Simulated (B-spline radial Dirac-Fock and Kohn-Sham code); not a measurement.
What relativity does to the binding energies of At²⁺

System: the At²⁺ ion, configuration 1s2 2s2 2p6 3s2 3p6 3d10 4s2 4p6 4d10 4f14 5s2 5p6 5d10 6s2 6p3.

Both columns are ΔSCF binding energies of the configuration average from a B-spline atomic structure program: non-relativistic Hartree-Fock with a point nucleus, and Dirac-Fock with a finite nucleus and the Coulomb interaction alone, averaged over the two j levels with weights 2j+1.

```
shell  Hartree-Fock (eV)  Dirac-Fock (eV)  shift (eV)  shift (%)
   1s            85723.0          96306.3   +10583.26     +12.35
   2s            14715.7          17589.9    +2874.21     +19.53
   2p            14168.8          15145.7     +976.92      +6.89
   3s             3636.4           4363.3     +726.81     +19.99
   3p             3374.4           3649.5     +275.19      +8.16
   3d             2890.3           2863.3      -26.95      -0.93
   4s              889.5           1077.3     +187.77     +21.11
   4p              771.6            837.5      +65.97      +8.55
   4d              554.4            543.4      -11.01      -1.99
   4f              256.0            229.9      -26.11     -10.20
   5s              189.9            227.6      +37.66     +19.83
   5d              71.20            66.00       -5.20      -7.30
   6s              36.32            41.85       +5.53     +15.22
   6p              26.46            27.11       +0.64      +2.42
```

Relativity binds 1s, 2s, 2p, 3s, 3p, 4s, 4p, 5s, 6s, 6p more strongly, among those listed most of all 4s in relative terms, and 3d, 4d, 4f, 5d more weakly, because the contracted s and p shells screen the nucleus better.

Values without a named source are computed, but for edge energies of neutral atoms, which are taken from tables.
